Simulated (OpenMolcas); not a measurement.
# Rn⁴⁺: effect of correlating more closed shells

| Quantity | Value |
| --- | --- |
| Program | OpenMolcas |
| Basis | ANO-RCC-VTZP [8s7p5d3f2g] |
| Scalar Hamiltonian | DKH2, point nucleus |
| Active space | 4 electrons in 4 orbitals (6s 6p) |
| State averaging | 2S+1 = 3 even, 6 roots; 2S+1 = 1 even, 11 roots; 2S+1 = 5 odd, 1 root; 2S+1 = 3 odd, 9 roots; 2S+1 = 1 odd, 8 roots |
| Spin-orbit coupling | RASSI with atomic mean-field integrals over the reference wave functions, term energies averaged over their components |

Methods on the same reference wave functions:
A. CASSCF
B. MS-CASPT2, IPEA 0.25 Eh, imaginary shift 0.1 Eh (closed shells correlated: none)
C. MS-CASPT2, IPEA 0.25 Eh, imaginary shift 0.1 Eh (closed shells correlated: 5d)
D. MS-CASPT2, IPEA 0.25 Eh, imaginary shift 0.1 Eh (closed shells correlated: 4f 5s 5p 5d)

Energies in cm-1 above 6s2 6p2 3P0.

| Level | A | B | C | D |
| --- | --- | --- | --- | --- |
| 6s2 6p2 3P0 | 0.0 | 0.0 | 0.0 | 0.0 |
| 6s2 6p2 3P1 | 28543 | 28820 | 28570 | 28650 |
| 6s2 6p2 1S0 | 83446 | 82620 | 83260 | 83030 |
| 6s 6p3 5S* 2 [59 %] | 123219 | 125540 | 130540 | 131350 |
| 6s 6p3 3D* 1 [62 %] | 157587 | 148170 | 147280 | 147590 |
| 6s 6p3 3D* 2 [64 %] | 163538 | 156200 | 158630 | 159280 |
| 6s 6p3 3D* 3 | 174642 | 164240 | 165370 | 165860 |
| 6s 6p3 3P* 0 | 187103 | 180720 | 181680 | 181970 |
| 6s 6p3 1P* 1 [51 %] | 250916 | 241860 | 230610 | 230440 |

Among B to D the level of the table that moves most is 6s 6p3 1P* 1 [51 %], by 11000 cm-1 (lowest in D, highest in B). Moves below CASPT2's spread within the term are not significant.

The lowest spin-free term lies below A's lowest term by 0.040 hartree in B, 0.484 hartree in C, 0.768 hartree in D.

What an inner shell adds also hangs on whether the basis holds functions to correlate it.

CASPT2 breaks the degeneracy within a term, and the mean is taken; among the terms shown or strongly mixed into the levels shown the widest spread is 1700 cm-1 (6s 6p3 3D*, D). Over all roots computed the reference weight is 0.86 to 0.99 in B, 0.81 to 0.94 in C, 0.80 to 0.93 in D; the roots of lowest weight are the least certain, and an intruder state may touch them. Terms of s pⁿ other than that of highest spin mix with s² pⁿ⁻² d, which this space lacks; all of them can be thousands of cm-1 off, and some have no real level of that name. Spin-orbit splittings of 6p shells tend to come out small when the coupling is added on scalar orbitals. Only configurations of the active space appear. The table leaves out levels that lie high or whose names do not pair safely across all columns.

A share in square brackets marks a mixed level and gives the weight of the term that names it, the lowest over the columns. * marks odd parity.

Run times: 4 timed runs behind this needed 4.6 to 15 s of wall time each, on one thread (processor not recorded).
